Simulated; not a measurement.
`C=C/C=C/C` + `BN` → `BNC=C` + propene  (substitution at a C–C bond)

Computed with an electronic-structure code on PBE0-D4/def2-TZVP structures; ΔE is electronic, products minus reactants. CCSD(T)/CBS adds triple-zeta CCSD(T) − MP2 to the extrapolated MP2 energy (def2 sets, frozen cores). This one scheme is used for every species. Functionals use def2-TZVPP. HSE06 is defined as in plane-wave codes. Each species was taken in one conformer, which may not be the lowest.

```tsv
level	ΔE (kcal/mol)	difference from CCSD(T)/CBS
revPBE-D4	7.8	-0.1
BHLYP-D4	7.4	-0.5
CAM-B3LYP-D4	7.1	-0.8
ωB97M-V	7.2	-0.7
B2PLYP	7.8	-0.1
PBE	7.7	-0.2
revPBE	7.7	-0.2
r2SCAN	8.1	0.2
r2SCANh	8.0	0.1
HSE06	7.7	-0.2
LC-ωPBE	6.9	-1.0
RPA@PBE/def2-TZVPP	7.2	-0.7
HF/def2-SVP	5.6	-2.3
SCS-MP2/def2-TZVPP	8.1	0.2
SCS-MP2/def2-QZVPP	8.2	0.3
HF/CBS(def2)	6.5	-1.4
CCSD(T)/CBS	7.9	0
```

Largest T1 diagnostic among the species: 0.013.

At CCSD(T), def2-SVP lies −0.8 kcal/mol from the extrapolated value and def2-TZVPP −0.1 kcal/mol. Leaving LDA and LC-ωPBE aside and taking each functional with its dispersion term where it has one, the values, not all of them listed here, spread over 1.8 kcal/mol, from ωB97X-V to B97M-V.

CCSD(T)/CBS has its own doubt, a few kJ/mol and more with outer-core shells, so smaller differences from it don't rank the levels.

Wall-clock times of runs on species here (6 to 13 atoms): revPBE-D4/def2-TZVPP single point (4 runs), 0.55 to 1.9 s each; PBE0-D4/def2-TZVP vibrational analysis (4 runs), 9 s to 2.5 min each. They ran on 2 to 4 threads of AMD EPYC 7R43 (where recorded). Some hosts were shared, and the program was a development build.
